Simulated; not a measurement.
Cm+, configuration [Rn] 5f8 7s1 (not the ground configuration). Calculated with a radial shooting solver on a logarithmic mesh with Libxc functionals: Dirac Kohn-Sham, PBE, spin-unpolarised, spherical densities, point nucleus; open shells are shared between the two j in proportion to 2j + 1.

Normalised radial functions P(r) = r R(r) (large component), r in bohr:

```
   r/bohr * 7s1/2 (the largest magnitude, 0.606, reaches the edge; | marks zero)
0.0007229                             |*
0.0008483                             |*
0.0009876                             |*
 0.001159                             |*
  0.00136                             |*
 0.001596                             |*
 0.001873                             | *
 0.002198                             | *
 0.002579                             | *
 0.003027                             | *
 0.003524                             | *
 0.004135                             | *
 0.004852                             | *
 0.005694                             | *
 0.006682                             | *
 0.007842                             | *
 0.009203                             |*
   0.0108                             |*
  0.01257                             *
  0.01475                             *
  0.01731                            *|
  0.02032                           * |
  0.02384                           * |
  0.02798                          *  |
  0.03283                          *  |
  0.03853                          *  |
  0.04486                           * |
  0.05264                            *|
  0.06177                             *
  0.07249                             | *
  0.08507                             |   *
  0.09983                             |   *
   0.1172                             |   *
   0.1375                             | *
     0.16                            *|
   0.1878                         *   |
   0.2204                       *     |
   0.2587                        *    |
   0.3035                           * |
   0.3562                             | *
    0.418                             |     *
   0.4905                             |       *
   0.5711                             |      *
   0.6701                             | *
   0.7864                        *    |
   0.9229                  *          |
    1.083                *            |
    1.271                  *          |
    1.491                         *   |
     1.75                             |   *
    2.038                             |            *
    2.391                             |                    *
    2.806                             |                         *
    3.293                             |                          *
    3.864                             |                        *
    4.535                             |                   *
    5.321                             |              *
    6.245                             |        *
     7.27                             |    *
    8.531                             | *
    10.01                             |*
    11.75                             *
```

7s1/2: eigenvalue -9.152 eV, 6 radial nodes at r = 0.0142, 0.0591, 0.152, 0.332, 0.699, 1.62 bohr, <r> = 3.67 bohr, 90 % of the charge inside 5.33 bohr.

The calculation behind this took 0.21 s (wall time) on one thread (processor not recorded).
